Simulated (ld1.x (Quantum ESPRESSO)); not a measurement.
**Varying the TM potential for Rn (Z = 86)**

Base potential:

| Property | Result |
| --- | --- |
| Element | Rn |
| Generator | ld1.x (Quantum ESPRESSO) 7.5 |
| Type | norm-conserving Troullier–Martins (Kleinman–Bylander form) |
| Functional | Wu–Cohen |
| Relativity | scalar-relativistic |
| Frozen core | [Xe] 4f14 |
| Valence charge | 18 |
| Reference configuration | 5d10 6s2 6p4 (charge +2) |
| Partial waves | 6s (bound): rc 1.60 bohr; 6p (bound): rc 1.85 bohr; 5d (bound): rc 1.30 bohr |
| Local potential | the d channel |
| Core correction | none |

All-electron outer shells of the reference configuration (Wu–Cohen, scalar-relativistic, ld1.x):

```csv
shell,level (eV),outermost node (bohr),outermost maximum (bohr)
5p,-147.67,0.45,0.81
5d,-66.05,0.48,0.94
6s,-40.64,0.90,1.62
6p,-25.03,1.04,1.98
```

Cutoffs, loose and tight: the cutoffs (Ry, on a coarse ladder) from which the occupation-weighted sum of valence levels, in a spherical-Bessel basis at the reference potential, stays within 10 and 1 mRy of its value at 400 Ry. They do not see the model core or the augmentation charge, which bear on the density cutoff. Test errors are all-electron minus pseudo excitation energies from the reference, over the configurations 5d10 6s2 6p6; 5d10 6s2 6p5; 5d10 6s2 6p3; 5d9 6s2 6p6; 5d10 6s2 6p2; 5d10 6s2 6p5.5; 5d10 6s1 6p6. A dash means not determined; rows that change the core or the reference have their own tests. The largest error is taken over the tests solved by every variant that gives reliable tests at all: 5d10 6s1 6p6; 5d10 6s2 6p2; 5d10 6s2 6p3; 5d10 6s2 6p5; 5d10 6s2 6p5.5; 5d10 6s2 6p6.

A true bound ghost makes a file unfit for plane-wave use even where its test errors are small: the radial tests pick states by their node count and pass the ghost by. Where a test does run into it, the solver fails or the error is huge.

Cutoffs are not given where the Bessel-basis levels miss the radial ones by over 6 mRy, ghosts where they miss by over 20 mRy; a channel whose overlap is not positive is not tested.

| change | outcome | cutoff, loose | cutoff, tight | bound ghosts | largest test error (meV) |
| --- | --- | --- | --- | --- | --- |
| base | generated | 70 Ry | 120 Ry | s, p | -40 |
| wave 6s (bound): rc 1.60 bohr becomes 6s (bound): rc 1.06 bohr | generated | – | – | s, p | -49 |
| wave 6s (bound): rc 1.60 bohr becomes 6s (bound): rc 1.30 bohr | generated | 120 Ry | 230 Ry | s, p | -47 |
| wave 6s (bound): rc 1.60 bohr becomes 6s (bound): rc 1.58 bohr | generated | 80 Ry | 120 Ry | s, p | -40 |
| wave 6s (bound): rc 1.60 bohr becomes 6s (bound): rc 1.82 bohr | generated | 70 Ry | 120 Ry | s, p | -40 |
| wave 6s (bound): rc 1.60 bohr becomes 6s (bound): rc 2.06 bohr | generated | 70 Ry | 120 Ry | s, p | -39 |
| wave 6s (bound): rc 1.60 bohr becomes 6s (bound): rc 2.24 bohr | generated | 70 Ry | 120 Ry | s, p | -37 |
| wave 6s (bound): rc 1.60 bohr becomes 6s (bound): rc 2.36 bohr | generated | 70 Ry | 120 Ry | s, p | -34 |

Problem. What comes out with this change to the base: wave 6s (bound): rc 1.60 bohr becomes 6s (bound): rc 1.44 bohr?

Solution. outcome: generated; cutoff, loose: 90 Ry; cutoff, tight: 140 Ry; bound ghosts: s, p; largest test error (meV): -42.

Reading the sweep of the s radius (base included, trends over the rows without a ghost): Bound ghosts are found at 1.06, 1.3, 1.44, 1.58, 1.6, 1.82, 2.06, 2.24, 2.36 bohr. Every judged row has one, so this setting neither creates nor removes them.

Timing: 9 timed runs behind this needed 1.4 to 2.3 s of wall time each (median 1.5 s), on one thread (processor not recorded).
